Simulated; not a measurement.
Sn(H)2(Cl)(OMe) (CH5ClOSn), SMILES C[O][SnH2][Cl].

Coordinates come from a PBE0-D3(BJ)/def2-SVP optimisation. The def2 effective core potentials stand for the cores of Sn; spin–orbit coupling is left out. One conformer was computed; it need not be the lowest.

Two levels are set side by side: PBE/def2-SVPD and PBE0/def2-SVPD. Energy differences of separate SCF runs at the same geometry; the states with an electron removed or added have multiplicity 2 and 2. Differences are taken from unrounded values.

```
quantity                            PBE0   PBE  PBE minus PBE0
---------------------------------  -----  ----  --------------
vertical ionisation energy (eV)    10.05  9.68           -0.37
vertical singlet–triplet gap (eV)   5.39  4.87           -0.52
```
